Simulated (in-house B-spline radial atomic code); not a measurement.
Ionisation energies along the 96-electron series, configuration [Rn] 5f10, as differences of self-consistent energies. Dirac energy differences include first-order Breit, QED and recoil terms. NIST's values go from ground level to ground level; the uncertainty of those that are theory runs from under 0.1 % in few-electron ions to several per cent in heavy many-electron ones. Computed with an all-electron radial atomic-structure program (B-spline basis): Dirac-Hartree-Fock, average of the configuration, finite nuclei.

```csv
ion,configuration after,ionisation energy (eV),IE/(q+1)² (eV),Breit and QED recoil part (eV),tabulated value (eV),tabulated kind,computed minus tabulated (eV)
Cf2+,[Rn] 5f9,21.80,2.4222,0.12548,22.4,semi-empirical,-0.60
Es3+,[Rn] 5f9,38.55,2.4091,0.15094,38.8,semi-empirical,-0.25
Fm4+,[Rn] 5f9,57.20,2.288,0.17071,55,tabulated theory,2.20
Md5+,[Rn] 5f9,?,?,?,?,tabulated theory,?
No6+,[Rn] 5f9,99.51,2.0308,0.20089,97,tabulated theory,2.51
Lr7+,[Rn] 5f9,?,?,?,?,tabulated theory,?
Rf8+,[Rn] 5f9,147.82,1.8249,0.22314,146.1,tabulated theory,1.72
Db9+,[Rn] 5f9,174.07,1.7407,0.23204,172,tabulated theory,2.07
```

(1) Fill in the row of Md5+.

(2) Fill in the row of Lr7+.

Where a p, d or f electron is removed, the computed value is a mean over both j, so it misses the tabulated one by a part of the spin-orbit splitting; averaging over terms and missing correlation add to the gap, relatively most at low charge.

Answers

(1) ionisation energy (eV): 77.56; IE/(q+1)² (eV): 2.1545; Breit and QED recoil part (eV): 0.18703; tabulated value (eV): 76; computed minus tabulated (eV): 1.56.

(2) ionisation energy (eV): 122.95; IE/(q+1)² (eV): 1.921; Breit and QED recoil part (eV): 0.21282; tabulated value (eV): 121; computed minus tabulated (eV): 1.95.

Timing: 16 timed runs behind this took 1.4 to 3.3 s of wall time each (median 1.8 s), on one thread (processor not recorded).
